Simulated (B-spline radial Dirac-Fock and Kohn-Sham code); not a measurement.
Ionisation of each subshell: Ac⁴¹⁺

System: the Ac⁴¹⁺ ion in the configuration [Kr] 4d10 4f2; nuclear rms radius 5.6697 fm (A = 227).

Level of theory: ΔSCF Dirac-Fock with Breit, self-energy and vacuum polarisation, finite nucleus, configuration average; a B-spline atomic structure program. No correlation. Energies are counted from the vacuum level.

All terms are in eV, carry their sign (relaxation lowers the binding energy) and add up to the binding energy; ⟨r⟩ is the mean radius of the orbital in the initial state.

```tsv
subshell	−ε (Koopmans)	relaxation	Breit	QED	binding energy	⟨r⟩ (bohr)
K	109241.9	-74.67	-428.41	-227.63	108511.2	0.014
L1	21735.5	-34.46	-53.17	-36.86	21611.0	0.059
L2	20970.1	-39.93	-87.35	-2.33	20840.4	0.048
L3	17716.9	-34.60	-48.41	-4.64	17629.2	0.058
M1	6772.7	-11.57	-11.03	-8.79	6741.3	0.154
M2	6429.2	-12.75	-18.13	-0.82	6397.5	0.145
M3	5668.3	-10.75	-9.64	-1.27	5646.7	0.162
M4	5126.6	-13.37	-8.15	0.60	5105.7	0.140
M5	4971.0	-12.63	-5.53	0.21	4953.0	0.145
N1	2843.4	-2.13	-3.22	-2.63	2835.5	0.320
N2	2687.7	-2.28	-5.18	-0.23	2680.1	0.317
N3	2460.3	-1.83	-2.66	-0.38	2455.4	0.344
N4	2210.7	-2.06	-2.11	0.17	2206.7	0.335
N5	2165.5	-1.89	-1.36	0.05	2162.3	0.343
N6,7	1876.0	-2.31	-0.27	0.13	1873.6	0.319
```

For the deepest level, K (1s), the Breit terms make up -0.395 % of the binding energy, QED -0.210 % and orbital relaxation -0.069 %.

Spin-orbit splittings: 2p 3211.2 eV, 3p 750.9 eV, 3d 152.7 eV, 4p 224.6 eV, 4d 44.41 eV.

Going to the tabulated ground configuration of the next ion removes an electron from N6,7 (4f), computed at 1873.6 eV. NIST lists 1900 ± 100 eV as the ionisation energy of this species (theoretical), +26.41 eV from the computed value, within the stated uncertainty.
